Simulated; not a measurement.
Reactions of `B[SiH]([SiH3])[SiH3]`.

Calculated with an electronic-structure code (gas phase, PBE0-D4/def2-TZVP geometries, no zero-point term in ΔE). CBS: MP2 limit from def2 TZ/QZ plus the TZ coupled-cluster correction, frozen cores. This one scheme is used for every species. Functionals use def2-TZVPP. No spin–orbit coupling; open shells (•) take unrestricted orbitals. For As outer-core shells are correlated without core-valence functions, which leaves a few kJ/mol of doubt a bond. Scalar relativity is left out up to krypton. One conformer a species, not always the lowest.

| reaction | PBE-D4 (kJ/mol) | PBE0-D4 (kJ/mol) | CCSD/CBS(def2) (kJ/mol) | MP2/CBS(def2) (kJ/mol) | CCSD(T)/CBS(def2) (kJ/mol) |
| --- | --- | --- | --- | --- | --- |
| `B[SiH]([SiH3])[SiH3]` + H₂O → `B[SiH](O)[SiH3]` + SiH₄ | -41 | -44 | -60 | -58 | -56 |
| `B[SiH]([SiH3])[SiH3]` + tert-butanol → `CC(C)(O)[SiH3]` + `B[SiH](C)[SiH3]` | 22 | 23 | 18 | 14 | 19 |
| `B[SiH]([SiH3])[SiH3]` + `FC[SiH2]S` → `BC[SiH2]S` + `F[SiH]([SiH3])[SiH3]` | -230 | -238 | -256 | -268 | -254 |
| `B[SiH]([SiH3])[SiH3]` + H₂ → trisilane + BH₃ | -5 | -14 | -28 | -20 | -21 |
| `B[SiH]([SiH3])[SiH3]` + `CBCC[SiH3]` → `[SiH3][SiH]([SiH3])[SiH3]` + `BCCBC` | -34 | -34 | -28 | -28 | -28 |
| `B[SiH]([SiH3])[SiH3]` + H–F → `F[SiH3]` + `B[SiH2][SiH3]` | -89 | -94 | -116 | -114 | -111 |
| `B[SiH]([SiH3])[SiH3]` + ethylene → `C=C[SiH]([SiH3])[SiH3]` + BH₃ | 11 | 7 | -1 | -8 | 0 |
| `B[SiH]([SiH3])[SiH3]` + NH₃ → `N[SiH]([SiH3])[SiH3]` + BH₃ | -14 | -21 | -35 | -38 | -32 |
| `B[SiH]([SiH3])[SiH3]` + `[SiH3]C[AsH2]` → `B[AsH]C[SiH3]` + trisilane | -28 | -30 | -34 | -39 | -35 |
| `B[SiH]([SiH3])[SiH3]` → `[BH2]`• + `[SiH3][SiH][SiH3]`• | 361 | 358 | 358 | 368 | 366 |

Largest T1 diagnostic: 0.015, for `[SiH3][SiH][SiH3]`•.

Wall-clock times of runs on species here (2 to 16 atoms): PBE-D4/def2-TZVPP single point (27 runs), 0.1 to 4.4 s each on 2 to 4 threads, plus one NVIDIA H100 GPU for one of the runs; PBE0-D4/def2-TZVP vibrational analysis (24 runs), 0.15 s to 4 min each on 2 to 4 threads. They ran on various AMD EPYC, Arm Neoverse and Intel Xeon processors (where recorded). Some hosts and some GPUs were shared, and the program was a development build.
